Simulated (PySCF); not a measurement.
Labels have come off several samples. The candidates:

A. `C=C(F)C(=C)C#CCF`
B. SMILES FC(F)C1=C[SiH2][C@H]2C[C@@H]1C2
C. SMILES C1(C#C/C(=C\F)F)CC1

Spectrum 1. ¹H NMR (400 MHz, computed): δ 7.81 (m, 1H), 1.55 (m, 1H), 0.97 (m, 2H), 0.87 (m, 2H). ¹³C{¹H} NMR (computed): δ 158.9 (CH), 148.1 (C), 120.5 (C), 68.0 (C), 12.7 (CH2), 3.2 (CH).

Spectrum 2. ¹H NMR (400 MHz, computed): δ 6.40 (m, 1H), 6.26 (m, 1H), 4.63 (m, 2H), 2.72 (m, 2H), 2.55 (m, 1H), 1.87 (m, 1H), 1.73 (m, 2H). ¹³C{¹H} NMR (computed): δ 174.0 (C), 120.5 (CH), 119.6 (CH), 36.5 (CH2), 35.6 (CH), 17.1 (CH).

Spectrum 3. ¹H NMR (400 MHz, computed): δ 6.17 (m, 1H), 5.91 (m, 1H), 5.56 (m, 2H), 5.50 (m, 1H), 5.29 (m, 1H). ¹³C{¹H} NMR (computed): δ 171.5 (C), 129.7 (CH2), 129.2 (C), 103.0 (CH2), 95.7 (C), 95.2 (C), 74.0 (CH2).

Calculated, not measured (PySCF 2.14): coordinates at the GFN2-xTB level, σ from GIAO-PBE0/pcSseg-1. Fast rotation and ring inversion assumed for equivalent nuclei, in vacuum, non-relativistic Hamiltonian, a single conformation.

Referencing at the same level of theory: ¹H, ¹³C against TMS. Splittings of carbon signals by F and P are missing where no couplings were computed. Where no couplings were computed, multiplicities follow the n + 1 count of equivalent neighbours, and m marks all less simple cases (inequivalent or close neighbours, rings, F or P nearby). Shifts are as computed. Against solution values, carbons near 30 ppm lie about +3 ppm off and those near 130 ppm about +5 ppm. Of 1309 compounds with measured shifts, 239 miss one by over three times the rms of a fit or turn the order of signals round; such compounds aren't used in these exercises.

Q: Which spectrum belongs to which compound?

A: 1–C, 2–B, 3–A.

- Spectrum 1 (C): 6 ¹³C signals; δC 158.9 is an alkene CH; δC 148.1 is a fully substituted alkene carbon.
- Spectrum 2 (B): 6 ¹³C signals; δC 120.5 is an alkene CH; δC 119.6 is an allylic sp3 CH bonded to 2 F.
- Spectrum 3 (A): 7 ¹³C signals; δC 129.7 is a terminal =CH2 carbon; δC 129.2 is a fully substituted alkene carbon.

Timing: 3 timed runs behind this (PBE0/pcSseg-1 NMR shielding; inputs of 15 to 20 atoms) took 27 s to 2.8 min of wall time each, on one thread of various Arm Neoverse and Intel Xeon processors. The hosts were shared with other jobs, which can slow a run.
